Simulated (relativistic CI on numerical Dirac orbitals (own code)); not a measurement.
## Cf71+: q coefficients and field-shift factors

Method of calculation: Dirac-Coulomb-Breit CI, KLI orbitals optimised for each configuration, derivatives by finite differences, unscaled Slater integrals, QED left out (own radial code, finite nucleus).

Configurations in the expansion (outside the closed core [Ne]): 3s²3p⁶3d⁹, 3s²3p⁵3d¹⁰, 3s3p⁶3d¹⁰, 3s²3p⁶3d⁸4s, 3s²3p⁶3d⁸4p, 3s²3p⁴3d¹⁰4s, 3s²3p⁶3d⁸4d, 3s²3p⁵3d⁹4s. Levels of other configurations are missing.

With x = (α/α₀)² − 1 an excitation energy changes as ω = ω₀ + qx; K = 2q/ω₀ is the relative enhancement. Terms are leading LS components, so labels can repeat. The field-shift factor is F = δν/δ⟨r²⟩ for the transition from the lowest level.

Lowest level 3s²3p⁶3d⁹ ²D5/2.

| Level | ω₀ (cm⁻¹) | q (cm⁻¹) | K | F (GHz/fm²) |
| --- | --- | --- | --- | --- |
| 3s²3p⁶3d⁹ ²D3/2 | 2055836 | 2.126e+06 | 2.07 | 223 |
| 3s²3p⁵3d¹⁰ ²P°3/2 | 6633982 | 2.519e+06 | 0.759 | 450 |
| 3s²3p⁵3d¹⁰ ²P°1/2 | 17124769 | 1.82e+07 | 2.13 | -10400 |
| 3s3p⁶3d¹⁰ ²S1/2 | 20322217 | 1.922e+07 | 1.89 | -79000 |
| 3s²3p⁶3d⁸4s ⁴F9/2 | 25336054 | -7.533e+06 | -0.595 | 29700 |
| 3s²3p⁶3d⁸4s ²F7/2 | 25374745 | -7.519e+06 | -0.593 | 29700 |
| 3s²3p⁶3d⁸4s ²D5/2 | 25454904 | -7.517e+06 | -0.591 | 29700 |
| 3s²3p⁶3d⁸4s ²D3/2 | 25475370 | -7.508e+06 | -0.589 | 29700 |
| 3s²3p⁶3d⁸4s ²S1/2 | 25710695 | -7.482e+06 | -0.582 | 29700 |
| 3s²3p⁶3d⁸4p ⁴D°7/2 | 26659718 | -7.119e+06 | -0.534 | 5180 |
| 3s²3p⁶3d⁸4p ²G°9/2 | 26677033 | -7.124e+06 | -0.534 | 5150 |
| 3s²3p⁶3d⁸4p ²P°3/2 | 26777748 | -7.107e+06 | -0.531 | 5180 |
| 3s²3p⁶3d⁸4p ²F°5/2 | 26787182 | -7.109e+06 | -0.531 | 5160 |

At this charge energies of transitions that change n are usually good to better than 1 %, and those within a shell (Δn = 0) to a few per cent.
